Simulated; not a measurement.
Reactions of `C[SiH](F)CO`.

Program: an electronic-structure code. Geometries: PBE0-D4/def2-TZVP. ΔE: electronic, gas phase. CCSD(T)/CBS is the MP2 limit (def2-TZVPP, def2-QZVPP) plus CCSD(T) − MP2 in def2-TZVPP, frozen cores. This one scheme is used for every species. Functionals use def2-TZVPP. Open shells (•) are unrestricted, without spin–orbit coupling. For Ge outer-core shells are correlated without core-valence functions, which leaves a few kJ/mol of doubt a bond. Scalar relativity is left out up to krypton. Each species was taken in one conformer, which may not be the lowest.

| reaction | PBE0-D4 (kJ/mol) | HF/CBS(def2) (kJ/mol) | ωB97X-V (kJ/mol) | CCSD(T)/CBS(def2) (kJ/mol) |
| --- | --- | --- | --- | --- |
| `C[SiH](F)CO` + `BO` → `BO[SiH](C)F` + CH₃OH | -111 | -147 | -117 | -122 |
| `C[SiH](F)CO` → `[CH2][SiH](C)F`• + `[OH]`• | 374 | 206 | 383 | 383 |
| `C[SiH](F)CO` + `CF` → `OC[SiH](F)CF` + CH₄ | 17 | 22 | 16 | 18 |
| `C[SiH](F)CO` + NH₃ → `N[SiH](F)CO` + CH₄ | -68 | -84 | -73 | -73 |
| `C[SiH](F)CO` + H₂O → `OC[SiH](O)F` + CH₄ | -109 | -130 | -116 | -113 |
| `C[SiH](F)CO` + `[F][GeH2][C](F)(F)F` → `C[Si](F)(F)CO` + `F[C](F)(F)[GeH3]` | -113 | -111 | -110 | -118 |
| `C[SiH](F)CO` → `[CH2]` (triplet) + `C[SiH](O)F` | 258 | 96 | 269 | 250 |
| `C[SiH](F)CO` + `BC(O)[SiH2]C` → `B[SiH](C)CO` + `C[SiH2]C(O)F` | 233 | 234 | 231 | 243 |
| `C[SiH](F)CO` + `OC1=C(F)C1` → `COC1=C(F)C1` + `OC[SiH2]F` | 98 | 81 | 92 | 96 |
| `C[SiH](F)CO` → `COC[SiH2]F` | 97 | 84 | 93 | 98 |

Largest T1 diagnostic: 0.014, for `BO`.

Wall-clock times of runs on species here (2 to 14 atoms): PBE0-D4/def2-TZVPP single point (25 runs), 0.2 to 6.5 s each; CCSD(T)/def2-TZVPP single point (25 runs), 0.3 s to 11 min each. They ran on 2 to 4 threads of various AMD EPYC, Arm Neoverse and Intel Xeon processors (where recorded). Some hosts were shared, so the times are rough. The program was a development build.
